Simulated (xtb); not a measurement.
C4H11S (SMILES CC(C)(C)[SH2+]), charge +1, singlet, geometry from GFN2-xTB.

Here is a job for xtb.
```
$ xtb mol.xyz --gfn 0 --chrg 1 --json

# file mol.xyz
16

C     -0.46721230     1.19830070     1.08614094
C     -0.37886662    -0.05533797     0.24787658
C     -0.16551409    -1.30773328     1.06955843
C     -1.51437475    -0.19093952    -0.74278374
S      1.21646759     0.08396989    -0.85362922
H     -1.35914839     1.12926927     1.70743843
H     -0.56717469     2.09550885     0.47895978
H      0.38310971     1.30871766     1.75577105
H     -0.01159147    -2.17993942     0.43853610
H     -1.05549123    -1.48989563     1.66884942
H      0.67604980    -1.21024531     1.75164054
H     -1.37662094    -1.04975865    -1.39553062
H     -1.63379605     0.70219938    -1.35189057
H     -2.44219884    -0.34176636    -0.19434427
H      1.01675679     1.34621071    -1.28554643
H      2.06243045     0.48044166     0.11943077
```

### Question
What does this run give for the partial charges in atom order, HOMO-LUMO gap, total energy?

### Answer

| Quantity | Value |
|---|---|
| partial charges in atom order | C1 -0.46, C2 0.18, C3 -0.44, C4 -0.44, S5 0.10, H6 0.22, H7 0.20, H8 0.20, H9 0.21, H10 0.21, H11 0.21, H12 0.21, H13 0.21, H14 0.21, H15 0.09, H16 0.09 |
| HOMO-LUMO gap | 5.72 eV |
| total energy | -16.156558 Ha |
